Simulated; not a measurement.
Reactions of `C[S][MgH]`.

Calculated with an electronic-structure code (gas phase, PBE0-D4/def2-TZVP geometries, no zero-point term in ΔE). CCSD(T)/CBS is the MP2 limit (def2-TZVPP, def2-QZVPP) plus CCSD(T) − MP2 in def2-TZVPP, frozen cores. This one scheme is used for every species, atoms too. DFT in def2-TZVPP. B3LYP here is the variant with VWN-RPA as its local correlation; programs differ in this. Open shells (•) are unrestricted, without spin–orbit coupling. Spin–orbit coupling would lower the free atoms: a little for C, S. For Mg outer-core shells are correlated without core-valence functions, so the limit isn't a true one: a few kJ/mol of doubt a bond, and 10 to 20 or more in all where bonds break to atoms. Each species was taken in one conformer, which may not be the lowest.

```json
{"reaction": "`C[S][MgH]` + `[CH3]`• → `C[S][Mg]`• + CH₄", "CCSD(T)/CBS(def2) (kJ/mol)": "-161"}
{"reaction": "`C[S][MgH]` → `[CH2]` (triplet) + `[MgH][SH]`", "CCSD(T)/CBS(def2) (kJ/mol)": "?"}
{"reaction": "`C[S][MgH]` + silanol → `[MgH][O][SiH3]` + CH₃SH", "CCSD(T)/CBS(def2) (kJ/mol)": "-49"}
{"reaction": "`C[S][MgH]` + `[SiH3]N[SiH3]` → `[MgH][N]([SiH3])[SiH3]` + CH₃SH", "CCSD(T)/CBS(def2) (kJ/mol)": "11"}
{"reaction": "`C[S][MgH]` + H₂O → `[OH][MgH]` + CH₃SH", "CCSD(T)/CBS(def2) (kJ/mol)": "-9"}
{"reaction": "`C[S][MgH]` + `[NH2][AlH][C](=O)O[SiH3]` → `C[S][Mg][O][SiH3]` + `[NH2][AlH][CH]=O`", "CCSD(T)/CBS(def2) (kJ/mol)": "?"}
{"reaction": "`C[S][MgH]` → C• + 4 H• + Mg (atom) + S•", "CCSD(T)/CBS(def2) (kJ/mol)": "2076"}
{"reaction": "`C[S][MgH]` + `FB(F)S` → `CSB(F)F` + `[MgH][SH]`", "CCSD(T)/CBS(def2) (kJ/mol)": "-25"}
{"reaction": "`C[S][MgH]` + NH₃ → `[NH2][MgH]` + CH₃SH", "CCSD(T)/CBS(def2) (kJ/mol)": "?"}
{"reaction": "`C[S][MgH]` → H• + `C[S][Mg]`•", "CCSD(T)/CBS(def2) (kJ/mol)": "312"}
```

**Question.** Fill in the missing values. (Best estimate.)

**Answer.** The program gave: `C[S][MgH]` → `[CH2]` (triplet) + `[MgH][SH]`: +402.2 kJ/mol; `C[S][MgH]` + `[NH2][AlH][C](=O)O[SiH3]` → `C[S][Mg][O][SiH3]` + `[NH2][AlH][CH]=O`: -114.9 kJ/mol; `C[S][MgH]` + NH₃ → `[NH2][MgH]` + CH₃SH: +57.1 kJ/mol.

Largest T1 diagnostic: 0.016, for `[NH2][AlH][C](=O)O[SiH3]`.

Wall-clock times of runs on species here (3 to 12 atoms): PBE0-D4/def2-TZVPP single point (20 runs), 0.2 to 6 s each on 2 to 4 threads; PBE0-D4/def2-TZVP relaxation (20 runs), 0.8 to 63 s each on 2 to 4 threads, plus one NVIDIA H100 GPU for 2 of the runs; CCSD(T)/def2-QZVPP single point (13 runs), 1.4 to 55 s each on 2 to 4 threads, plus one NVIDIA H100 GPU for 4 of the runs; PBE0-D4/def2-TZVP vibrational analysis (19 runs), 0.8 s to 2.8 min each on 2 to 4 threads, plus one NVIDIA H100 GPU for 2 of the runs. They ran on various AMD EPYC, Arm Neoverse and Intel Xeon processors (where recorded). Some hosts and some GPUs were shared with other jobs. The program was a development build.
